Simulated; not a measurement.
Neutral vanadium, configuration [Ne] 3s2 3p5.75 3d3.25 4s2 (fractional occupations, a model configuration). Method: scalar-relativistic Kohn-Sham, XLYP, spin-unpolarised, spherical densities, finite nucleus; Fermi nuclear charge, rms radius 3.6002 fm; computed with a radial shooting solver on a logarithmic mesh with Libxc functionals.

Unscreened Slater integrals over Kohn-Sham orbitals (hartree). Empty in this configuration: 4p.

F0(4s,4s): 0.27074
F0(4s,3d): 0.33994
G2(4s,3d): 0.052432
F0(4s,3p): 0.35279
G1(4s,3p): 0.019875
F0(4s,3s): 0.35457
G0(4s,3s): 0.013867
F0(4s,4p): 0.21753
G1(4s,4p): 0.12800
F0(3d,3d): 0.65954
F2(3d,3d): 0.29444
F4(3d,3d): 0.18126
F0(3d,3p): 0.75624
F2(3d,3p): 0.34694
G1(3d,3p): 0.43105
G3(3d,3p): 0.25792
F0(3d,3s): 0.77674
G2(3d,3s): 0.32334
F0(3d,4p): 0.24727
F2(3d,4p): 0.050411
G1(3d,4p): 0.026438
G3(3d,4p): 0.019495
F0(3p,3p): 0.89109
F2(3p,3p): 0.44563
F0(3p,3s): 0.91958
G1(3p,3s): 0.60970
F0(3p,4p): 0.25255
F2(3p,4p): 0.033763
G0(3p,4p): 0.0075274
G2(3p,4p): 0.0084862
F0(3s,3s): 0.95112
F0(3s,4p): 0.25333
G1(3s,4p): 0.0088743
F0(4p,4p): 0.18697
F2(4p,4p): 0.093626

Derived for the open shells (J is the average intra-shell exchange parameter used in DFT+U). 3p: J = F2/5 = 0.08913 hartree. 3d: Racah B = F2/49 - 5 F4/441 = 0.003954 hartree, C = 35 F4/441 = 0.01439 hartree, C/B = 3.64, F4/F2 = 0.616, J = (F2 + F4)/14 = 0.03398 hartree.

Timing: the calculation behind this took 0.16 s (wall time) on one thread (processor not recorded).
